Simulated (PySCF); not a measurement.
A series of derivatives of [BH3-][n+]1ccccc1

Parent skeleton `[BH3-:1][n+:2]1[cH:3][cH:4][cH:5][cH:6][cH:7]1`; one hydrogen on atom 1 is replaced by X. Hydrogens on one atom are averaged.

PySCF calculation with shieldings: GIAO PBE0/pcSseg-1 and coordinates at the PBE0-D3(BJ)/def2-SVP level; no relativistic terms, gas phase, equivalent nuclei averaged, one computed conformer.

δ = σ(ref) − σ, references computed at the same level: 11B against BF3·OEt2; 15N vs NH3; 13C, 1H vs TMS.

Parent (X = H): B1 -15.0, N2 296.7, C3/C7 154.4, C4/C6 129.5, C5 142.7, H(B1) 3.19, H(C3)/H(C7) 8.94, H(C4)/H(C6) 7.35, H(C5) 7.77 ppm. Effects are Δδ = δ(X) − δ(H), positive for deshielding.

(1) Give Δδ (ppm) for X = iPr, C2H5, CHF2, B(OH)2, CH2OCH3, SSiH3, N(SiH3)2, CH2F, BF2.

(2) Which position responds most, and to which substituents?

Answers

(1) 
```tsv
X	SMILES	B1	N2	C3/C7	C4/C6	C5	H(B1)	H(C3)/H(C7)	H(C4)/H(C6)	H(C5)
iPr	CC(C)[BH2-][n+]1ccccc1	+10.4	-7.0	-1.0	-0.6	+0.5	-0.11	-0.25	+0.06	+0.07
C2H5	CC[BH2-][n+]1ccccc1	+9.1	+6.8	-0.4	+0.2	+0.5	-0.12	-0.01	+0.04	+0.04
CHF2	FC(F)[BH2-][n+]1ccccc1	+3.1	-20.5	+0.7	-0.3	+2.0	-0.28	-0.14	+0.13	+0.18
B(OH)2	OB(O)[BH2-][n+]1ccccc1	-3.7	-1.5	-1.0	-0.1	-1.5	-0.26	-0.25	-0.06	-0.09
CH2OCH3	COC[BH2-][n+]1ccccc1	+4.9	-4.6	+0.5	-1.2	+0.9	-0.13	+0.15	-0.01	+0.06
SSiH3	[SiH3]S[BH2-][n+]1ccccc1	+5.8	-11.0	-1.1	+0.4	+2.3	+0.67	+0.46	+0.17	+0.16
N(SiH3)2	[SiH3]N([SiH3])[BH2-][n+]1ccccc1	+7.5	-6.3	-3.1	+0.6	+1.7	+0.64	-0.01	+0.22	+0.16
CH2F	FC[BH2-][n+]1ccccc1	+3.9	+0.4	-0.1	+0.1	+1.1	-0.03	+0.40	+0.08	+0.10
BF2	FB(F)[BH2-][n+]1ccccc1	-5.2	-8.3	-0.2	+0.3	+0.2	-0.16	-0.21	+0.05	+0.04
```

(2) N2: from -20.5 ppm with CHF2 to +6.8 ppm with C2H5.

Experimental scales use liquid or dissolved standards, which lie at an offset from isolated NH3 (liquid NH3: subtract about 20 ppm). Unscaled 15N shifts of sp2 nitrogen come out 20 to 40 ppm too high even then.

Cost: 10 timed runs behind this (PBE0/pcSseg-1 NMR shielding; inputs of 15 to 24 atoms) needed 19 s to 2.2 min of wall time each (median 76 s), on one thread of various Arm Neoverse and Intel Xeon processors (where recorded). Some hosts were shared with other jobs, which can slow a run.
